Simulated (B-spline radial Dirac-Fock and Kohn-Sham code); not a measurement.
**Diagram lines of Md⁶⁵⁺**

System: the Md⁶⁵⁺ ion, 1s2 2s2 2p6 3s2 3p6 3d10 4s2 4p6.

The run's input, task.json:

```json
{"items": [{
  "Z": 101,
  "q": 65,
  "cfg": [[1, 0, 2], [2, 0, 2], [2, 1, 6], [3, 0, 2], [3, 1, 6], [3, 2, 10], [4, 0, 2], [4, 1, 6]],
  "A": 258,
  "rrms": 5.8921,
  "do": ["binding"]
}]}
```

Launch: `python xray_run.py task.json out`

Level of theory: relaxed Dirac-Fock hole states (ΔSCF) with Breit and QED corrections and a finite nucleus; a radial atomic solver. A line energy is the difference of two single-hole energies; the list is a selection of electric-dipole transitions between resolved j subshells. Correlation and solid-state effects are left out.

| line | energy (eV) | wavelength (Å) |
| --- | --- | --- |
| Kβ2' (K-N3) | 144914.4 | 0.085557 |
| Kβ2'' (K-N2) | 144402.5 | 0.085860 |
| Kβ1 (K-M3) | 140201.4 | 0.088433 |
| Kβ3 (K-M2) | 138697.1 | 0.089392 |
| Kα1 (K-L3) | 124193.9 | 0.099831 |
| Kα2 (K-L2) | 118097.8 | 0.10498 |
| Lγ3 (L1-N3) | 27765.6 | 0.44654 |
| Lγ2 (L1-N2) | 27253.7 | 0.45493 |
| Lγ5 (L2-N1) | 26102.3 | 0.47499 |
| Lβ3 (L1-M3) | 23052.6 | 0.53783 |
| Lβ1 (L2-M4) | 22726.4 | 0.54555 |
| Lβ4 (L1-M2) | 21548.3 | 0.57538 |
| Lη (L2-M1) | 20180.3 | 0.61438 |
| Lβ6 (L3-N1) | 20006.3 | 0.61973 |
| Lα1 (L3-M5) | 16917.4 | 0.73288 |
| Lα2 (L3-M4) | 16630.4 | 0.74553 |
| Lℓ (L3-M1) | 14084.3 | 0.88030 |
| Mζ1 (M5-N3) | 3803.2 | 3.2600 |
| Mζ2 (M4-N2) | 3578.2 | 3.4649 |

Values without a named source are computed, but for edge energies of neutral atoms, which are taken from tables.
